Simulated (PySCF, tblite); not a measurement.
Isomers of C8H9NSi. Method: GFN2-xTB as coded in tblite; computed harmonic values from a numerical Hessian at the method's own geometry, unscaled. This tight-binding method is rough: wavenumbers can miss measured ones by several per cent, in bad cases by 10 to 20. Modes of hydrogen on silicon can be 10 to 20 % off. One conformer each.

Electronic energies: PBE0/pcSseg-1 single points on the GFN2-xTB geometries (PySCF, gas phase).

```json
{"SMILES": "C=C(C#CC)/C=C/[SiH2]C#N", "electronic energy, lowest = 0 (kcal/mol)": "34.6"}
{"SMILES": "C#CC(=C)C(=C)[SiH2]CC#N", "electronic energy, lowest = 0 (kcal/mol)": "47.8"}
{"SMILES": "CC#C[SiH2]c1cccnc1", "electronic energy, lowest = 0 (kcal/mol)": "0.0"}
{"SMILES": "C#C[SiH2]/C(=C\\C#N)C(=C)C", "electronic energy, lowest = 0 (kcal/mol)": "44.7"}
```

**Question.** How do GFN2-xTB zero-point energies change the relative energies?

**Answer.** 
```json
{"SMILES": "CC#C[SiH2]c1cccnc1", "ZPE (kcal/mol)": "86.8", "of it from modes above 1550 cm⁻¹": "44.5", "electronic (kcal/mol)": "0.0", "with ZPE, lowest = 0 (kcal/mol)": "0.0", "lowest mode (cm⁻¹)": "13", "rings": "1"}
{"SMILES": "C=C(C#CC)/C=C/[SiH2]C#N", "ZPE (kcal/mol)": "84.5", "of it from modes above 1550 cm⁻¹": "48.3", "electronic (kcal/mol)": "34.6", "with ZPE, lowest = 0 (kcal/mol)": "32.3", "lowest mode (cm⁻¹)": "12", "rings": "0"}
{"SMILES": "C#C[SiH2]/C(=C\\C#N)C(=C)C", "ZPE (kcal/mol)": "84.5", "of it from modes above 1550 cm⁻¹": "48.6", "electronic (kcal/mol)": "44.7", "with ZPE, lowest = 0 (kcal/mol)": "42.4", "lowest mode (cm⁻¹)": "28", "rings": "0"}
{"SMILES": "C#CC(=C)C(=C)[SiH2]CC#N", "ZPE (kcal/mol)": "84.3", "of it from modes above 1550 cm⁻¹": "48.9", "electronic (kcal/mol)": "47.8", "with ZPE, lowest = 0 (kcal/mol)": "45.4", "lowest mode (cm⁻¹)": "7", "rings": "0"}
```

The zero-point energies span 2.5 kcal/mol, from `C#CC(=C)C(=C)[SiH2]CC#N` to `CC#C[SiH2]c1cccnc1`. The order is unchanged.

**Question.** And how do the electronic energies of GFN2-xTB itself compare?

**Answer.** `CC#C[SiH2]c1cccnc1` 0.0; `C=C(C#CC)/C=C/[SiH2]C#N` 51.8; `C#C[SiH2]/C(=C\C#N)C(=C)C` 53.2; `C#CC(=C)C(=C)[SiH2]CC#N` 55.5 kcal/mol, lowest = 0. Against the energies above, taken from the same isomer `CC#C[SiH2]c1cccnc1`, the largest difference is 17.2 kcal/mol.

Wall time of the runs with 19 atoms in the input: PBE0/pcSseg-1 NMR shielding in PySCF (4 runs), 81 s to 1.8 min each. They ran on one thread of Arm Neoverse N1. The times give a sense of scale. The hosts were shared, so the times are rough.
